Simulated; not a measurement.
Reactions of C$_{2}$H$_{3}$BO (`C#CBO`).

Calculated with an electronic-structure code (gas phase, PBE0-D4/def2-TZVP geometries, no zero-point term in ΔE). CCSD(T)/CBS adds triple-zeta CCSD(T) − MP2 to the extrapolated MP2 energy (def2 sets, frozen cores). This one scheme is used for every species. DFT in def2-TZVPP. B3LYP here is the variant with VWN-RPA as its local correlation; programs differ in this. def2 core potentials past Kr. For In outer-core shells are correlated without core-valence functions, which leaves a few kJ/mol of doubt a bond. One conformer a species, not always the lowest. Close contacts that the SMILES don't draw, and that count in the energies: S···B 2.14 Å in `BCSBO`.

| reaction | B2PLYP (kJ/mol) | HF/CBS(def2) (kJ/mol) | B3LYP-D4 (kJ/mol) | r2SCAN-D4 (kJ/mol) | CCSD(T)/CBS(def2) (kJ/mol) |
| --- | --- | --- | --- | --- | --- |
| `C#CBO` + `C[SiH3]` → `C#CB[SiH2]C` + H₂O | 163 | 174 | 156 | 153 | 153 |
| `C#CBO` + `[SiH3]N[SiH3]` → `OBN([SiH3])[SiH3]` + `C#C` | -56 | -55 | -58 | -57 | -63 |
| `C#CBO` + `CC(=N)S` → `CC(=N)SBO` + `C#C` | -11 | -3 | -12 | -15 | -17 |
| `C#CBO` + `[Cl][InH][Cl]` → `C#[C][In]([Cl])[Cl]` + `BO` | 37 | 32 | 44 | 48 | 31 |
| `C#CBO` + `C=C(N)S` → `C=C(N)SBO` + `C#C` | -37 | -21 | -39 | -41 | -44 |
| `C#CBO` + `OCF` → `OBOCF` + `C#C` | -79 | -89 | -78 | -76 | -80 |
| `C#CBO` + `BC` → `C#CBBC` + H₂O | 150 | 159 | 143 | 139 | 142 |
| `C#CBO` + `BCS` → `BCSBO` + `C#C` | -46 | -6 | -45 | -61 | -55 |
| `C#CBO` + NH₃ → `C#CN` + `BO` | 108 | 103 | 103 | 107 | 115 |

Largest T1 diagnostic: 0.015, for `C#CBO`.

Wall-clock times of runs on species here (3 to 13 atoms): PBE0-D4/def2-TZVPP single point (22 runs), 0.2 to 7.5 s each; r2SCAN-D4/def2-TZVPP single point (22 runs), 0.45 to 10 s each; PBE0-D4/def2-TZVP relaxation (22 runs), 0.8 s to 2 min each; PBE0-D4/def2-TZVP vibrational analysis (17 runs), 0.8 s to 7.4 min each. They ran on 2 to 4 threads of various AMD EPYC, Arm Neoverse and Intel Xeon processors (where recorded). Some hosts were shared with other jobs. The program was a development build.
